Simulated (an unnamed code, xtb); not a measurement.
One start, two levels: Ga2O3, start arrangement: trapezoid, atoms in the order Ga-O-O-Ga-O.

```xyz
5

Ga     0.6508    -1.3513     0.9921
O     -0.7971    -0.4720     0.8057
O      0.5612    -0.1018    -0.1548
Ga    -0.8867     0.7775    -0.3412
O      0.4716     1.1477    -1.3017
```
Charge 0, spin multiplicity 1.

With GFN2-xTB as run in xtb the first stationary point (minimum) lies 101.0 kcal/mol below the start; the atoms rearrange to a network that is planar, 5 bonds (2 Ga with 2 neighbours, 3 O with 2 neighbours), SMILES [O]1[O][Ga][O][Ga]1; point group C2v.

**Question.** What does PBE-D3(BJ)/def2-TZVP, restricted (unnamed code) give from the same start?

**Answer.** A different structure: the first stationary point (minimum) lies 156.4 kcal/mol below the start; the network of the start is kept, and the end is planar, 5 bonds (1 Ga with 2 neighbours, 1 Ga with 3 neighbours, 1 O with 1 neighbour, 2 O with 2 neighbours), SMILES [O][Ga]1[O][Ga][O]1; point group Cs.
Distances (Å): Ga1–O2 1.825, Ga1–O3 1.799, O2–Ga4 1.918, O3–Ga4 1.942, Ga4–O5 1.716; angles (°): O2–Ga1–O3 99.1, Ga1–O2–Ga4 84.9, Ga1–O3–Ga4 84.9, O2–Ga4–O3 91.2, O2–Ga4–O5 145.3, O3–Ga4–O5 123.5. The multiplicity was held at 1; other spin states were not compared, and one may lie lower.
PBE-D3(BJ): Another start of this set ends 16.4 kcal/mol lower at this level (a bent chain O–Ga–O–Ga–O; C2v). Bonds are judged by distance (1.2 times the sum of covalent radii, 1.32 for bridging hydrogen, 1.5 where pieces are held stiffly; atoms across a flat four-ring of two O, N, S or halogen bridges, and doubly bridged s-block atoms, are not joined).
